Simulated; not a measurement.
Consider the ligand exchange at a Ga–O bond: `F[SiH](S)[O][GaH2]` + NH₃ → `[NH2][GaH2]` + `O[SiH](F)S`.

Calculated with an electronic-structure code (gas phase, PBE0-D4/def2-TZVP geometries, no zero-point term in ΔE). CCSD(T)/CBS adds triple-zeta CCSD(T) − MP2 to the extrapolated MP2 energy (def2 sets, frozen cores). This one scheme is used for every species. Functionals use def2-TZVPP. B3LYP here is the variant with VWN-RPA as its local correlation; programs differ in this. HSE06 is defined as in plane-wave codes. For Ga outer-core shells are correlated without core-valence functions, which leaves a few kJ/mol of doubt a bond. Scalar relativity is left out up to krypton. One conformer a species, not always the lowest. Close contacts that the SMILES don't draw, and that count in the energies: Ga···S 2.65 Å in `F[SiH](S)[O][GaH2]`.

| level | ΔE (kcal/mol) | difference from CCSD(T)/CBS |
| --- | --- | --- |
| LDA (SPW92) | 10.7 | -0.1 |
| PBE-D4 | 11.5 | 0.7 |
| revPBE-D4 | 11.8 | 1.0 |
| BLYP-D4 | 10.6 | -0.2 |
| r2SCAN-D4 | 12.0 | 1.2 |
| B97M-V | 11.6 | 0.8 |
| PBE0-D4 | 11.6 | 0.8 |
| r2SCANh-D4 | 12.0 | 1.2 |
| r2SCAN0-D4 | 11.8 | 1.0 |
| HSE06-D4 | 11.6 | 0.8 |
| BHLYP-D4 | 11.3 | 0.5 |
| ωB97M-V | 11.1 | 0.3 |
| B2PLYP | 9.8 | -1.0 |
| PBE-QIDH | 11.6 | 0.8 |
| revPBE | 9.3 | -1.5 |
| BLYP | 7.6 | -3.2 |
| r2SCAN | 11.7 | 0.9 |
| PBE0 | 10.2 | -0.6 |
| B3LYP | 8.2 | -2.6 |
| r2SCANh | 11.6 | 0.8 |
| r2SCAN0 | 11.4 | 0.6 |
| HSE06 | 10.3 | -0.5 |
| BHLYP | 8.6 | -2.2 |
| CAM-B3LYP | 8.1 | -2.7 |
| LC-ωPBE | 9.5 | -1.3 |
| RPA@PBE/def2-TZVPP | 12.3 | 1.5 |
| HF/def2-SVP | 7.5 | -3.3 |
| CCSD/def2-SVP | 10.5 | -0.3 |
| CCSD(T)/def2-SVP | 11.2 | 0.4 |
| HF/def2-TZVPP | 7.8 | -3.0 |
| MP2/def2-TZVPP | 12.1 | 1.3 |
| SCS-MP2/def2-TZVPP | 11.6 | 0.8 |
| CCSD/def2-TZVPP | 10.9 | 0.1 |
| CCSD(T)/def2-TZVPP | 11.8 | 1.0 |
| HF/def2-QZVPP | 7.7 | -3.1 |
| MP2/def2-QZVPP | 11.5 | 0.7 |
| SCS-MP2/def2-QZVPP | 11.0 | 0.2 |
| HF/CBS(def2) | 7.7 | -3.1 |
| MP2/CBS(def2) | 11.1 | 0.3 |
| CCSD/CBS(def2) | 9.9 | -0.9 |
| CCSD(T)/CBS | 10.8 | 0 |

Task: What do rigid-rotor, harmonic-oscillator terms from PBE0-D4/def2-TZVP frequencies (298.15 K, 1 bar) make of the CCSD(T)/CBS value? (Best estimate.)

Result: The calculation gave: ΔZPE = -0.4 kcal/mol, ΔH = +10.1 kcal/mol, ΔS = 25 J/(mol·K), ΔG = +8.4 kcal/mol.

Largest T1 diagnostic among the species: 0.014.

In def2-TZVPP, CCSD(T) changes the Hartree–Fock value by +4.0 kcal/mol (the triples alone add +1.0 kcal/mol) and MP2 changes it by +4.3 kcal/mol. Leaving LDA and LC-ωPBE aside and taking each functional with its dispersion term where it has one, the values, not all of them listed here, spread over 2.5 kcal/mol, from CAM-B3LYP-D4 to r2SCAN-D4. LDA lies +0.7 kcal/mol from PBE without D4.

CCSD(T)/CBS has its own doubt, a few kJ/mol and more with outer-core shells, so smaller differences from it don't rank the levels.

Wall-clock times of runs on species here (4 to 9 atoms): revPBE-D4/def2-TZVPP single point (4 runs), 0.35 to 2 s each; PBE0-D4/def2-TZVPP single point (4 runs), 0.45 to 2.8 s each; BHLYP-D4/def2-TZVPP single point (4 runs), 0.45 to 2.8 s each; r2SCANh-D4/def2-TZVPP single point (4 runs), 0.7 to 5 s each; MP2/def2-QZVPP single point (2 runs), 14 to 16 s each; PBE0-D4/def2-TZVP vibrational analysis (4 runs), 7.5 to 84 s each. They ran on 2 to 4 threads of various AMD EPYC, Arm Neoverse and Intel Xeon processors. The hosts were shared, so the times are rough. The program was a development build.
